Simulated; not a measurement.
Task: Db2+, 103 electrons, occupied as [Rn] 5f13 6d2 7s2 (not the ground configuration). All-electron calculation, scalar-relativistic Kohn-Sham, PBEsol, spin-polarised, spherical densities, point nucleus; open shells are filled with parallel spins first (spin-orbit coupling, left out, can overturn this in heavy ions). Program: a radial shooting solver on a logarithmic mesh with Libxc functionals. Some entries of the table are withheld. Estimate them.

orbital,occ.,eigenvalue (hartree),r(max) (bohr)
1s down,1,-5966.342,0.006168
1s up,1,-5966.342,0.006168
2s up,1,-1178.336,0.03865
2s down,1,-1178.334,0.03865
2p up,3,-919.5629,0.03477
2p down,3,-919.5608,0.03477
3s up,1,-310.3516,0.1109
3s down,1,-310.3439,0.1109
3p up,3,-240.6859,0.1176
3p down,3,-240.6775,0.1176
3d up,5,-193.2892,0.09690
3d down,5,-193.2817,0.09690
4s up,1,-85.82085,0.2457
4s down,1,-85.81457,0.2457
4p up,3,-63.25357,0.2704
4p down,3,-63.24809,0.2704
4d up,5,-45.19444,0.2728
4d down,5,-45.18819,0.2728
4f up,7,-27.53247,0.2315
4f down,7,-27.52395,0.2315
5s up,1,-21.34739,0.4949
5s down,1,-21.32410,0.4948
5p up,3,-13.99533,0.5603
5p down,3,-13.96798,0.5602
5d up,5,-7.63588,0.6204
5d down,5,-7.60631,0.6203
6s up,1,-4.00321,1.013
6s down,1,-3.96529,1.013
6p up,3,-2.19899,1.234
6p down,3,-2.15089,1.231
5f up,7,-1.80417,(1)
5f down,6,-1.76982,(2)
7s up,1,-0.84298,2.375
6d up,2,-0.81095,(3)
7s down,1,-0.79928,2.401
6d down,0,-0.75755,(4)

Result: 
(1) 5f up r(max) (bohr): 0.7181
(2) 5f down r(max) (bohr): 0.7177
(3) 6d up r(max) (bohr): 1.682
(4) 6d down r(max) (bohr): 1.679

The calculation behind this took 0.54 s of wall time on one thread (processor not recorded).
